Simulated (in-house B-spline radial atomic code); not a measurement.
Atomic self-consistent-field run: Sn8+. Method: scalar-relativistic (X2C) revTPSS, spin-polarised, spherical fractional occupations, Fermi nucleus of rms radius 4.6519 fm. Calculated with a radial B-spline atomic code at the basis-set limit.

In the input, 3d5,1 would mean five up and one down electron.

Command:
```bash
python run_scf.py task.json out
```
Settings (nuclear radius in fm, mass in u):
```
Z                50
configuration    1s2 2s2 2p6 3s2 3p6 3d10 4s2 4p6 4d1,5
hamiltonian      x2c
method           revtpss,revtpss
spin_polarised   True
nucleus          fermi
rms_radius       4.6519
atomic_mass      119.9022
speed_of_light   137.035999084
```

Output (hartree, bohr):
```
 radial grid: 65 intervals, B-splines of order 8, outer radius 11.954 bohr

 iter        energy (Eh)    residual
    1       -6156.330913    7.88e-02
    2       -6156.334378    2.21e-03
    3       -6156.334411    8.10e-04
    4       -6156.334412    3.30e-04
    5       -6156.334413    5.73e-05
    6       -6156.334413    1.18e-05
    7       -6156.334413    1.55e-06
    8       -6156.334413    9.42e-08

 total energy                     -6156.33441
 kinetic                            6484.2624
 electron-nucleus                 -14737.0177
 Hartree                            2257.2974
 exchange-correlation               -160.8765

 orbital      occ     eigenvalue          <r>       <r^2>       <1/r>       r_max
 1s up      1.000     -1070.5092    0.0284619  0.00110679     55.5154     0.01808
 1s down    1.000     -1070.5092    0.0284619  0.00110679     55.5153     0.01808
 2s up      1.000      -165.9714      0.12494   0.0184692     12.5866      0.1059
 2s down    1.000      -166.0136     0.124957   0.0184737     12.5841      0.1059
 2p up      3.000      -149.4843     0.109323   0.0146057     11.6994     0.08465
 2p down    3.000      -149.5182     0.109341   0.0146105     11.6976     0.08466
 3s up      1.000       -36.1503     0.338429    0.131053     4.41084      0.3073
 3s down    1.000       -36.1676     0.338517    0.131156      4.4114      0.3072
 3p up      3.000       -30.7397     0.336838    0.131709     4.12145      0.3007
 3p down    3.000       -30.7642      0.33697    0.131857     4.12162      0.3006
 3d up      5.000       -22.4208      0.31388    0.116853     3.87179      0.2509
 3d down    5.000       -22.4666     0.313997    0.117003     3.87194      0.2507
 4s up      1.000        -9.6134     0.797369    0.716293     1.76268      0.7373
 4s down    1.000        -9.7868     0.798185    0.717351     1.75911      0.7389
 4p up      3.000        -7.9151     0.848164    0.815957      1.6099      0.7737
 4p down    3.000        -8.0931     0.848134    0.815131     1.60827      0.7757
 4d up      1.000        -5.3762     0.958762     1.06013     1.37365      0.8394
 4d down    5.000        -5.5539     0.953705     1.04667     1.37823      0.8413
```

Time taken, with all properties: 0.14 s on 1 thread of Intel(R) Xeon(R) 6975P-C, on a shared host.

One-electron X2C: radii and densities carry no picture-change correction, so inner-shell <1/r> comes out high (for 1s by about 2 % at Z = 33, 5 % at 54, 10 % at 75, 30 % at 118) and <r> low.
